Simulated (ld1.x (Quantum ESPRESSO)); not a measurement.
# How hard is this helium ultrasoft potential?

He (Z = 2), ultrasoft, made with ld1.x (Quantum ESPRESSO) 7.5 (PW91, non-relativistic). Core none, reference 1s2. Waves: 1s (bound): rcut 0.66, rcutus 0.82 bohr; 1s channel at -0.7 Ry: rcut 0.66, rcutus 0.82 bohr; 2p channel at 0.2 Ry: rc 0.66 bohr. Local part: the p channel. Core correction: none. Augmentation charge: PSQ, radius 0.56 bohr.

The pseudo-atom Hamiltonian at the reference potential is diagonalised in spherical Bessel functions j_l(qr) that vanish at 20 bohr, with q² up to the cutoff. All-electron valence levels (Ry): 1s -1.1665.

Task: How do the lowest levels (Ry) of each channel move with the cutoff, and are there ghosts?

Result:

```tsv
cutoff (Ry)	s #1	p #1	p #2	d #1	f #1	f #2	Σ f·Δε (mRy)
8	-0.6329	0.0475	0.1292	0.0828	0.1221	0.2709	1067.6
15	-0.8017	0.0475	0.1291	0.0828	0.1221	0.2709	729.9
25	-0.9801	0.0475	0.1290	0.0828	0.1221	0.2709	373.1
45	-1.1457	0.0475	0.1290	0.0828	0.1221	0.2709	41.8
60	-1.1644	0.0475	0.1290	0.0828	0.1221	0.2709	4.5
90	-1.1665	0.0475	0.1290	0.0828	0.1221	0.2709	0.2
400	-1.1666	0.0475	0.1290	0.0828	0.1221	0.2709	0.0
```

Result: no extra level below or beside the all-electron valence levels (s, p, d, f tested); 10 mRy is reached at 55 Ry and 1 mRy at 70 Ry.

Run time: the calculation behind this took 0.56 s on one thread (processor not recorded).
